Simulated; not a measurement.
# Worked example: C3H10BN + CH2O2 → C3H9BO + CH3NO

Gas-phase species: C3H10BN `CC(C)BN`, singlet; CH2O2 (formic acid) `O=CO`, singlet; C3H9BO `CC(C)BO`, singlet; CH3NO (formamide) `NC=O`, singlet. The partners trade NH2 for OH: B–NH2 and C–OH bonds give way to B–OH and C–NH2.

Shapes, held fixed at every level: PBE0-D4/def2-TZVP. Flexible molecules stand in one conformer, not always the lowest. Programs: an electronic-structure code. The zero-point and thermal change to 298 K, harmonic and unscaled (PBE0-D4/def2-TZVP), is -1.4 kJ/mol.

At CCSD(T)/CBS estimate; 1 Eh = 2625.50 kJ/mol:

| species | energy (Eh) |
| --- | --- |
| C3H10BN | -199.729546 |
| CH2O2 | -189.602962 |
| C3H9BO | -219.600436 |
| CH3NO | -169.734352 |

Q: Work out ΔH(298 K) of the reaction at this level.

A: 
1. Products less reactants: (-219.600436) + (-169.734352) − [(-199.729546) + (-189.602962)] = -0.002280 Eh = -6.0 kJ/mol.
2. With the thermal change: -6.0 + (-1.4) = -7.4 kJ/mol.

Other levels give -11.7 (HF/def2-TZVPP) to -4.0 kJ/mol (CCSD(T)/def2-SVP). No measured value is set beside it here. The CBS estimate extrapolates MP2 from def2-TZVPP and def2-QZVPP and adds CCSD(T) − MP2 in the triple-zeta set, cores frozen.

Timing: 27 of the runs behind this (inputs of 5 to 15 atoms) took 0.2 s to 14 min of wall time each (median 6.5 s), on 2 to 4 threads of various AMD EPYC and Arm Neoverse processors (where recorded). Some hosts were shared, and the program was a development build.
